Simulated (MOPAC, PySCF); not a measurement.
[Pt(CO)3(H2S)], neutral singlet in the gas phase. 

Cartesian coordinates (Å):
```xyz
10

Pt    -0.2480     0.3607     0.1328
O     -2.2843    -1.0948     1.9614
C     -1.4966    -0.6247     1.2562
O     -1.3598     1.6448    -2.4662
C     -0.9102     1.1128    -1.5435
O      2.0406     1.9048     1.5531
C      1.2406     1.2794     1.0006
S      1.2879    -1.9153    -1.0028
H      1.3963    -2.5967     0.1633
H      0.2022    -2.6297    -1.3857
```
Charge 0, spin multiplicity 1.

All levels are single points at this geometry (TPSS-D3(BJ)/def2-SVP); Pople sets use spherical d functions. Orbital energies aren't observables, and empty levels follow the basis.

```csv
level,HOMO (eV),LUMO (eV),gap (eV),dipole (D),"vertical IE, Delta-SCF (eV)"
TPSSh-D3(BJ)/def2-TZVP in PySCF,-6.51,-2.63,3.88,2.76,–
B3LYP/6-311+G** (LANL2DZ on Pt) in PySCF,-6.99,-2.50,4.49,2.78,–
B3LYP/6-31G* (LANL2DZ on Pt) in PySCF,-6.78,-2.23,4.56,2.75,8.75
B3LYP/LANL2DZ in PySCF,-6.99,-2.56,4.43,3.10,–
BP86/6-31G* (LANL2DZ on Pt) in PySCF,-5.99,-2.95,3.04,2.92,–
SVWN5/6-31G* (LANL2DZ on Pt) in PySCF,-6.07,-3.12,2.95,3.11,–
HF/6-31G* (LANL2DZ on Pt) in PySCF,-9.74,1.11,10.85,2.45,7.65
PM6 in MOPAC,-8.92,-1.19,7.73,1.88,–
PM7 in MOPAC,-8.46,-1.21,7.24,1.69,–
```
